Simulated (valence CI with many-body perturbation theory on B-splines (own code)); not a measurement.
Questions on Ts103+

Computed by valence CI with perturbative core correlation (CI+MBPT): four valence electrons over a frozen Dirac-Fock core [Ne], a basis of 11 s, 11 p, 10 d, 8 f, 5 g, 2 h functions for each j, with the one-electron correlation potential Σ1, the two-electron term Σ2, the three-electron term Σ3, Breit, model QED; selected CI, second order for the rest, scaled by the run's own slope (own B-spline code, finite nucleus).

The last digits are not significant, and no measured levels were compared; by estimate large intervals hold to a few tenths of a per cent, small ones and those within an open d or f shell to about a per cent. Among the levels kept, up to 930 cm⁻¹ of a level comes from second order outside the variational space, and about a tenth of that is noise between levels of different J, which matters for small intervals. The start configuration was taken from a lighter ion of the sequence.

Levels are named by their leading jj configuration (3d3/2^4 stands for four electrons in 3d with j = 3/2), which in mixed levels can hold well under half, so a name can repeat and another be missing.

Rates and lifetimes use the calculated energies. Strong lines usually hold to 10 to 20 %, long lifetimes can be off by a factor of two.

(1) What is the ground level?

(2) How well does LS coupling describe the low levels?

(3) Where does the other parity begin?

(4) Name the longest-lived excited levels whose lifetime is computed, and their main decay.

(5) What is the ionisation energy?

## Answers

(1) (3s^2 3p1/2^2) J=0, composition 67 % 3s²3p² ³P + 33 % 3s²3p² ¹S.

(2) Among the lowest 20 levels the leading LS term, summed over configurations, holds 58 % on average. For single configurations the figures are 55 % in LS and 93 % in jj coupling. Terms mix most in the J = 2 level at 42937 × 10³ cm⁻¹, where the leading one holds 27 %.

(3) At (3s 3p1/2^2 3p3/2) J=2, 33851 × 10³ cm⁻¹.

(4) (3s^2 3p1/2 3d3/2) J=2 at 34356 × 10³ cm⁻¹ lives 31.6 ps, mostly by E1 to (3s^2 3p1/2 3p3/2) J=2; (3s^2 3p1/2 3p3/2) J=2 at 31286 × 10³ cm⁻¹ lives 19.1 ps, mostly by E2 to (3s^2 3p1/2^2) J=0; (3s 3p1/2^2 3p3/2) J=2 at 33851 × 10³ cm⁻¹ lives 13.6 ps, mostly by E1 to (3s^2 3p1/2 3p3/2) J=1.

(5) 21952 eV.

The calculation behind this took 2.3 min of wall time on one thread of Intel Xeon Platinum 8488C (Sapphire Rapids). The host was shared with other jobs, which can slow a run.
